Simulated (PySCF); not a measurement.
Distorted geometries of [Eu(HCOO)2]+

[Eu(HCOO)2]+ (singlet in the valence; each metal's 4f electrons, 6 of them, lie in its core potential, out of spins and levels). PySCF 2.14.0, RKS B3LYP, Eu lcecp-1-SVP with ECP52, O def2-SVP, C def2-SVP, H def2-SVP; non-relativistic Hamiltonian with scalar-relativistic core potentials where named; density fitting; no spin-orbit coupling. Relaxed geometry:

```xyz
9

Eu    0.0000    0.0000    0.0000
O     0.7799    0.7799    2.0026
O    -0.7799   -0.7799    2.0026
C     0.0000    0.0000    2.6449
H     0.0000    0.0000    3.7515
O     0.7799   -0.7799   -2.0026
O    -0.7799    0.7799   -2.0026
C     0.0000    0.0000   -2.6449
H     0.0000    0.0000   -3.7515
```

Question: Order these distorted geometries by energy above the relaxed one, lowest first.
A.
```xyz
9

Eu   -0.0251   -0.0272    0.1531
O     0.9244    0.7554    1.8144
O    -0.6093   -0.7951    2.0996
C     0.0149   -0.0894    2.7112
H     0.1916    0.0593    3.7484
O     0.4972   -0.7324   -1.9760
O    -0.9041    0.8957   -2.0216
C    -0.1879   -0.0733   -2.9182
H     0.0984    0.0068   -3.6108
```
B.
```xyz
9

Eu   -0.2407    0.1065   -0.2510
O     0.5528    0.8270    2.1850
O    -0.6310   -0.7177    1.8881
C     0.1306    0.1246    2.7249
H     0.0303   -0.0245    3.7127
O     0.7368   -0.6705   -2.0979
O    -0.5833    0.7124   -1.9349
C     0.1548   -0.0344   -2.3979
H    -0.1503   -0.3232   -3.8289
```
C.
```xyz
9

Eu    0.0575   -0.0754   -0.0189
O     0.8025    0.7638    2.0416
O    -0.7802   -0.7608    1.9644
C     0.0120    0.0205    2.7248
H     0.0037    0.0016    3.7132
O     0.7486   -0.7401   -2.0674
O    -0.7977    0.7642   -2.0041
C     0.0166    0.0376   -2.6490
H    -0.0629   -0.0114   -3.7047
```

Answer: C (0.71 eV), A (8.82 eV), B (19.44 eV).

Question: Which forces (eV/Å) act in the one that lies 8.82 eV up?

Answer: 
```
Eu   -0.61   0.85  -5.84
O    -1.38  -0.97   3.81
O    -7.85  -8.27  -2.41
C     9.28   8.65   0.65
H    -0.13   0.17   1.67
O    -0.25  -1.27  -3.85
O     1.08  -2.82  -4.57
C   -12.08   0.19  44.15
H    11.93   3.47 -33.61
```
Forces carry noise of the integration grid, about 0.01 to 0.03 eV/Å.

A frequency check found unstable modes (2, the lowest at -30 cm⁻¹), so the relaxed geometry is a saddle point, or these are noise. An lcecp potential fixes the number of 4f electrons, so in runs with it no electron can move into or out of that shell.

Run times: 4 timed runs behind this (inputs of 9 atoms) took 8.1 to 44 s of wall time each, on 2 threads of Arm Neoverse V1. The hosts were shared with other jobs.
